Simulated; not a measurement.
Effect of the nuclear size on the francium ion Fr3+, [Hg] 6p4. Calculated with a radial shooting solver on a logarithmic mesh with Libxc functionals: Dirac Kohn-Sham, LDA (Slater exchange, Perdew-Wang correlation), spin-unpolarised, spherical densities, finite nucleus; open shells are shared between the two j in proportion to 2j + 1; Fermi nuclear charge, rms radius 5.6951 fm. The rms radius is varied about that value; shifts are against it.

| rms radius (fm) | total energy shift (eV) | density at nucleus (e/bohr^3) | 1s1/2 shift (meV) | 2s1/2 shift (meV) | 5p1/2 shift (meV) | 6s1/2 shift (meV) | 6p1/2 shift (meV) | 6p3/2 shift (meV) | 7s1/2 (empty) shift (meV) |
|---|---|---|---|---|---|---|---|---|---|
| 4.6757 | -73.2 | 4.488e+06 | -28800 | -4600 | -0.239 | -11.2 | 0.496 | 1.25 | -2.65 |
| 5.3135 | -28.3 | 4.212e+06 | -11100 | -1770 | -0.096 | -4.32 | 0.191 | 0.481 | -1.02 |
| 5.6951 | 0 | 4.069e+06 | 0.000 | 0.000 | 0.000 | 0.000 | 0.000 | 0.000 | 0.000 |
| 5.9172 | 16.9 | 3.993e+06 | 6640 | 1060 | 0.059 | 2.58 | -0.114 | -0.288 | 0.611 |
| 6.3557 | 51.2 | 3.853e+06 | 20100 | 3210 | 0.184 | 7.82 | -0.344 | -0.872 | 1.85 |

Slopes of the eigenvalues against <r^2> in GHz/fm^2, as finite differences over the two radii next to the reference (eigenvalue slopes, not the field-shift constants of lines): 1s1/2 633000, 2s1/2 101000, 5p1/2 5.52, 6s1/2 246, 6p1/2 -10.9, 6p3/2 -27.4, 7s1/2 (empty) 58.3.

Time and hardware: 5 timed runs behind this took 0.18 s of wall time each, on one thread of Arm Neoverse V2. The hosts were shared with other jobs, which can slow a run.
